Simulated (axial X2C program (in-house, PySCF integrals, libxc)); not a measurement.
**Worked dissociation energy of CnF: PBE0, spin-free**

Calculated with an in-house relativistic program for diatomic molecules. Spin-free means the one-electron spin-free X2C Hamiltonian. Basis: Cn dyall-cv3z [14s16p12d8f4g], F dyall-av3z [7s6p3d2f] (cores contracted in-house); Gaussian nuclei, density fitting, unrestricted open shells. Masses: Cn 285 u (mass number), F 18.998 u.

Molecular state: M_S = 1/2, Λ = 0 (beyond evenly filled blocks: σα).

* E(Cn) (2M_S = 0, M_L = 0): -47026.607555 hartree
* E(F) (2M_S = 1, M_L = 0): -99.770025 hartree
* E(CnF) at Re: -47126.400576 hartree
* ωe: 357.9 cm⁻¹
* ωexe: 6.01 cm⁻¹

Q: Work out De and D0.

A: De = -47026.607555 + (-99.770025) − (-47126.400576) = 0.02300 hartree = 0.626 eV. The zero-point energy is ωe/2 − ωexe/4 = 177 cm⁻¹ = 0.022 eV, so D0 = 0.604 eV.

Occupations by symmetry block were frozen at the best pattern of an incomplete PBE0 search. De is counted from the lowest determinant-based energies of the atoms at the same level, without counterpoise correction. Spin–orbit coupling changes these values markedly for this molecule (Re by over 0.02 Å or De by over 0.25 eV), so the spin-free numbers are a model.

Each atomic determinant is the lowest at this level and need not be a pure term. Totals compare only within one Hamiltonian and basis.

Cost: the calculation behind this (2 atoms in its input) took 13 s on one thread of Intel Xeon at 2.3 GHz. The host was shared with other jobs.
